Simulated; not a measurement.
Values are calculated unless marked as measured or tabulated.
Mt, 109 electrons, occupied as [Rn] 5f14 6d7 7s2 (a chosen configuration; the ground configuration is not known).

Level of theory: Dirac Kohn-Sham, LDA (Slater exchange, Perdew-Wang correlation), spin-unpolarised, spherical densities, finite nucleus; open shells are shared between the two j in proportion to 2j + 1; Fermi nuclear charge, rms radius 6.02 fm (estimated from 0.836 A^(1/3) + 0.57 fm) (a radial shooting solver on a logarithmic mesh with Libxc functionals).

Energy parts (eV):
total: -1195374.63
kinetic: 1655375.71
electron-nucleus: -3264011.94
Hartree: 430779.61
exchange-correlation: -17518.00

Orbitals (lengths in bohr, moments of r in powers of bohr; <r^-3> diverges for s and p1/2):
| orbital | occ. | eigenvalue (eV) | <r^-3> | <r> | <r^4> |
|---|---|---|---|---|---|
| 1s1/2 | 2 | -177656.2 | - | 0.01035 | 7.451e-08 |
| 2s1/2 | 2 | -35612.97 | - | 0.04248 | 9.111e-06 |
| 2p1/2 | 2 | -34669.38 | - | 0.03321 | 4.815e-06 |
| 2p3/2 | 4 | -25383.55 | 66650 | 0.04606 | 0.00001329 |
| 3s1/2 | 2 | -9460.594 | - | 0.1121 | 0.0003268 |
| 3p1/2 | 2 | -8999.185 | - | 0.1039 | 0.0002649 |
| 3p3/2 | 4 | -6768.777 | 17870 | 0.1268 | 0.0005507 |
| 3d3/2 | 4 | -6038.849 | 3233 | 0.1082 | 0.0003332 |
| 3d5/2 | 6 | -5644.156 | 2204 | 0.1145 | 0.0004027 |
| 4s1/2 | 2 | -2652.387 | - | 0.2408 | 0.006185 |
| 4p1/2 | 2 | -2428.354 | - | 0.2364 | 0.005986 |
| 4p3/2 | 4 | -1799.948 | 5162 | 0.2788 | 0.01128 |
| 4d3/2 | 4 | -1448.352 | 909.5 | 0.2705 | 0.01080 |
| 4d5/2 | 6 | -1343.867 | 598.1 | 0.2819 | 0.01262 |
| 4f5/2 | 6 | -881.1740 | 161.2 | 0.2616 | 0.01060 |
| 4f7/2 | 8 | -850.7884 | 146.8 | 0.2669 | 0.01140 |
| 5s1/2 | 2 | -664.1110 | - | 0.4791 | 0.09188 |
| 5p1/2 | 2 | -565.4729 | - | 0.4880 | 0.1014 |
| 5p3/2 | 4 | -388.9576 | 1440 | 0.5731 | 0.1922 |
| 5d3/2 | 4 | -244.7514 | 226.3 | 0.6108 | 0.2640 |
| 5d5/2 | 6 | -219.3954 | 145.4 | 0.6373 | 0.3132 |
| 6s1/2 | 2 | -111.4322 | - | 1.002 | 1.774 |
| 6p1/2 | 2 | -77.6359 | - | 1.080 | 2.482 |
| 5f5/2 | 6 | -52.1393 | 27.17 | 0.7682 | 0.8344 |
| 5f7/2 | 8 | -47.2129 | 24.18 | 0.7879 | 0.9331 |
| 6p3/2 | 4 | -44.0140 | 253.8 | 1.328 | 5.840 |
| 7s1/2 | 2 | -8.3545 | - | 2.692 | 107.3 |
| 6d3/2 | 2.8 | -7.5759 | 21.26 | 1.884 | 32.67 |
| 6d5/2 | 4.2 | -5.3437 | 12.13 | 2.069 | 50.93 |

The highest occupied level is 6d5/2 at -5.344 eV. The electron density at the nucleus is 2.662e+07 e/bohr^3.

Timing: the run behind this needed 0.27 s on one thread (processor not recorded).
